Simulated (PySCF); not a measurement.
A species of formula C4H4BBrO has this rotational fingerprint, computed with PBE0-D3(BJ)/def2-SVP geometry optimisation, gas phase in PySCF 2.14.0:

```
Rotational constants : A = 6010, B = 947.4, C = 818.4 MHz
Dipole components    : |μa| = 0.73 D, |μb| = 2.01 D, |μc| = 0.00 D
Inertial defect      : 0.00 u·Å²
κ                    : -0.95
```

Question: Which structure is it? (One computed conformer of each.)
A. `c1(occc1B)Br`
B. `Bc1ccc(Br)o1`

Answer: B. It is Bc1ccc(Br)o1, a near-prolate asymmetric top, point group Cs. The candidates at the same level (rigid rotor, commonest isotopes):

```
      SMILES  A (MHz)  B (MHz)  C (MHz)  μa (D)  μb (D)  μc (D)  Δ (u·Å²)  point group                        rotor
  Bc1ccoc1Br     3598     1305    957.8    1.04    1.16    0.00      0.00           Cs               asymmetric top
Bc1ccc(Br)o1     6010    947.4    818.4    0.73    2.01    0.00      0.00           Cs  near-prolate asymmetric top
```

`Bc1ccoc1Br` has A 40 % too low. In the right answer the mirror of this Cs structure is the ab plane, so μc vanishes by symmetry. No structure here is proved a minimum.

Of two timed runs behind this (PBE0-D3(BJ)/def2-SVP geometry optimisation; inputs of 11 atoms), the shorter took 79 s of wall time and the longer 97 s, on one thread of Arm Neoverse V1 or Intel Xeon Platinum 8175M. The hosts were shared with other jobs.
